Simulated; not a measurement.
Reactions of `[SH][In]([SH])[SH]`.

Gas-phase electronic energies from the program, PBE0-D4/def2-TZVP geometries. CCSD(T)/CBS adds triple-zeta CCSD(T) − MP2 to the extrapolated MP2 energy (def2 sets, frozen cores). This one scheme is used for every species. Open shells (•) are unrestricted, without spin–orbit coupling. def2 core potentials past Kr. For Br, In outer-core shells are correlated without core-valence functions, which leaves a few kJ/mol of doubt a bond. Scalar relativity is left out up to krypton. Each species was taken in one conformer, which may not be the lowest.

(1) Order these by ΔE at CCSD(T)/CBS, lowest first. (An estimate is asked.)
A. `[SH][In]([SH])[SH]` + H–F → `[F][In]([SH])[SH]` + H₂S
B. `[SH][In]([SH])[SH]` + HCl → `[SH][In]([SH])[Cl]` + H₂S
C. `[SH][In]([SH])[SH]` + `[OH][In]([OH])[OH]` → `[OH][In]([SH])[SH]` + `[OH][In]([OH])[SH]`
D. `[SH][In]([SH])[SH]` + HBr → `[SH][In]([SH])[Br]` + H₂S
E. `[SH][In]([SH])[SH]` + NH₃ → `[NH2][In]([SH])[SH]` + H₂S
F. `[SH][In]([SH])[SH]` + `CCCCCCC` → `[SH][InH][SH]` + `CCCCCCCS`
G. `[SH][In]([SH])[SH]` → `[SH][In][SH]`• + `[SH]`•
H. `[SH][In]([SH])[SH]` + CH₃SH → `[SH][InH][SH]` + `CSS`

Largest T1 diagnostic: 0.018, for `[SH][In][SH]`•.

## Answers

(1) D (-46.4 kJ/mol), B (-25.7 kJ/mol), C (-3.8 kJ/mol), A (+34.4 kJ/mol), E (+82.2 kJ/mol), H (+117.4 kJ/mol), F (+141.0 kJ/mol), G (+321.8 kJ/mol).

Wall times of runs on species here (2 to 24 atoms): PBE0-D4/def2-TZVP relaxation (20 runs), 0.6 to 40 s each on 2 to 4 threads, plus one NVIDIA H100 GPU for 2 of the runs; PBE0-D4/def2-TZVP vibrational analysis (17 runs), 1.2 s to 4.6 min each on 2 to 4 threads. They ran on various AMD EPYC, Arm Neoverse and Intel Xeon processors (where recorded). Some hosts and some GPUs were shared with other jobs. The program was a development build.
